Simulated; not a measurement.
Isoelectronic series with 38 electrons, all held in the configuration [Kr] 5s2, which need not be the ground one along the series. Method: scalar-relativistic Kohn-Sham, LDA (Slater exchange, Perdew-Wang correlation), spin-polarised, spherical densities, point nucleus; computed with a radial shooting solver on a logarithmic mesh with Libxc functionals. Total energies (hartree) and mean radii <r> (bohr):

ion,E (hartree),5s,4p,4s
Sr,-3175.81602,4.273,1.569,1.356
Tc5+,-4274.44594,2.211,1.101,1.019
Cd10+,-5554.59215,1.610,0.8646,0.8206
I15+,-7020.32453,1.284,0.7157,0.6880
Ce20+,-8676.9744,1.072,0.6118,0.5921
Eu25+,-10531.0179,0.9212,0.5345,0.5190
Er30+,-12590.1892,0.8072,0.4745,0.4612
Ta35+,-14863.6992,0.7175,0.4263,0.4140
Pt40+,-17362.5561,0.6447,0.3867,0.3748
Bi45+,-20100.0205,0.5842,0.3536,0.3414
Ra50+,-23092.2566,0.5328,0.3253,0.3125
Np55+,-26359.2869,0.4885,0.3010,0.2873
Cf60+,-29926.4439,0.4497,0.2797,0.2648
Lr65+,-33826.6759,0.4152,0.2610,0.2446
Hs70+,-38104.4269,0.3842,0.2443,0.2261
Og80+,-48076.8851,0.3296,0.2159,0.1930

Timing: 16 timed runs behind this needed 0.24 to 5.3 s of wall time each (median 0.26 s), on one thread of Arm Neoverse N1. The hosts were shared with other jobs, which can slow a run.
